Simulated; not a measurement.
Reactions of BClFH4NSi, SMILES `NB[SiH](F)Cl`.

Program: an electronic-structure code. Geometries: PBE0-D4/def2-TZVP. ΔE: electronic, gas phase. CCSD(T)/CBS is the MP2 limit (def2-TZVPP, def2-QZVPP) plus CCSD(T) − MP2 in def2-TZVPP, frozen cores. This one scheme is used for every species. Double bonds are as drawn, so ΔE can hold a change between cis and trans. Functionals use def2-TZVPP. For Ge outer-core shells are correlated without core-valence functions, which leaves a few kJ/mol of doubt a bond. Scalar relativity is left out up to krypton. One conformer a species, not always the lowest.

```json
{"reaction": "`NB[SiH](F)Cl` + `PS` → `NBPS` + `F[SiH2]Cl`", "ωB97X-V (eV)": "-0.12"}
{"reaction": "`NB[SiH](F)Cl` + `[SH][GeH3]` → `F[SiH](Cl)[S][GeH3]` + `BN`", "ωB97X-V (eV)": "-0.83"}
{"reaction": "`NB[SiH](F)Cl` + `C/C(=C/F)CF` → `C/C(BN)=C\\F` + `FC[SiH](F)Cl`", "ωB97X-V (eV)": "-0.45"}
{"reaction": "`NB[SiH](F)Cl` + `C=C[SiH2]O[SiH3]` → `F[SiH](Cl)O[SiH3]` + `C=C[SiH2]BN`", "ωB97X-V (eV)": "-0.16"}
{"reaction": "`NB[SiH](F)Cl` + `C[SiH2]F` → `NB[SiH2]Cl` + `C[SiH](F)F`", "ωB97X-V (eV)": "-0.14"}
{"reaction": "`NB[SiH](F)Cl` + H₂ → `B[SiH](F)Cl` + NH₃", "ωB97X-V (eV)": "1.43"}
{"reaction": "`NB[SiH](F)Cl` + `[GeH3][NH][GeH3]` → `F[SiH](Cl)[NH][GeH3]` + `N[BH][GeH3]`", "ωB97X-V (eV)": "-0.89"}
{"reaction": "`NB[SiH](F)Cl` + `[NH2][GeH2][Cl]` → `F[SiH](Cl)[NH][GeH2][Cl]` + `BN`", "ωB97X-V (eV)": "-0.92"}
{"reaction": "`NB[SiH](F)Cl` + `CC(C)Cl` → `F[SiH](Cl)Cl` + `CC(C)BN`", "ωB97X-V (eV)": "-1.49"}
{"reaction": "`NB[SiH](F)Cl` + `N=C=O` → `O=C=N[SiH](F)Cl` + `BN`", "ωB97X-V (eV)": "-1.16"}
```

Problem. Give the CCSD(T)/CBS values in the same order. (An estimate is asked.)

Solution. Computed: -0.16, -0.89, -0.49, -0.19, -0.16, 1.42, -0.94, -0.97, -1.53, -1.19 eV.

Largest T1 diagnostic: 0.018, for `N=C=O`.

Wall-clock times of runs on species here (2 to 15 atoms): PBE0-D4/def2-TZVPP single point (29 runs), 0.05 to 13 s each on 2 to 4 threads, plus one NVIDIA H100 GPU for one of the runs; CCSD(T)/def2-TZVPP single point (29 runs), 0.1 s to 14 min each on 2 to 4 threads, plus one NVIDIA H100 GPU for 3 of the runs. They ran on various AMD EPYC and Arm Neoverse processors (where recorded). Some hosts and some GPUs were shared with other jobs. The program was a development build.
